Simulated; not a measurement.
Calculated with an electronic-structure code (gas phase, PBE0-D4/def2-TZVP geometries, no zero-point term in ΔE). CCSD(T)/CBS adds triple-zeta CCSD(T) − MP2 to the extrapolated MP2 energy (def2 sets, frozen cores). This one scheme is used for every species. Functionals use def2-TZVPP. One conformer a species, not always the lowest.

`CC1=[N+](C)[Al-]([CH3])([Cl])[N]1C` + H₂S → `C/N=C(\C)S` + `C[NH][Al]([CH3])[Cl]`  (substitution at a C–N bond)

```json
{"level": "PBE-D4", "ΔE (kJ/mol)": "131.0"}
{"level": "ωB97M-V", "ΔE (kJ/mol)": "137.8"}
{"level": "r2SCAN", "ΔE (kJ/mol)": "135.6"}
{"level": "PBE0", "ΔE (kJ/mol)": "134.0"}
```

Question: What does CCSD(T)/CBS give? (Estimate.)

Answer: The calculation gave: +134.4 kJ/mol. The listed levels differ from it by -3.4, 3.4, 1.2, -0.4 kJ/mol.

Largest T1 diagnostic among the species: 0.012.

From PBE to PBE0 (25 % exact exchange), in def2-TZVPP and without D4, ΔE moves by +12.2 kJ/mol. The D4 term adds +13.6 kJ/mol with B3LYP and +8.8 kJ/mol with PBE0; it sums over pairs of atoms, weighted by their polarisabilities, and B3LYP, whose exchange is more repulsive, gets the larger term.

CCSD(T)/CBS has its own doubt, a few kJ/mol and more with outer-core shells, so smaller differences from it don't rank the levels.

B3LYP here is the variant with VWN-RPA as its local correlation; programs differ in this.

Wall times of runs on species here (3 to 21 atoms): PBE-D4/def2-TZVPP single point (4 runs), 0.2 to 4.8 s each on 2 to 4 threads, plus one NVIDIA H100 GPU for one of the runs; CCSD(T)/def2-TZVPP single point (4 runs), 0.3 s to 3.9 min each on 2 to 4 threads, plus one NVIDIA H100 GPU for one of the runs. They ran on AMD EPYC 7R13 or Arm Neoverse V1 (where recorded). Some hosts and some GPUs were shared, and the program was a development build.
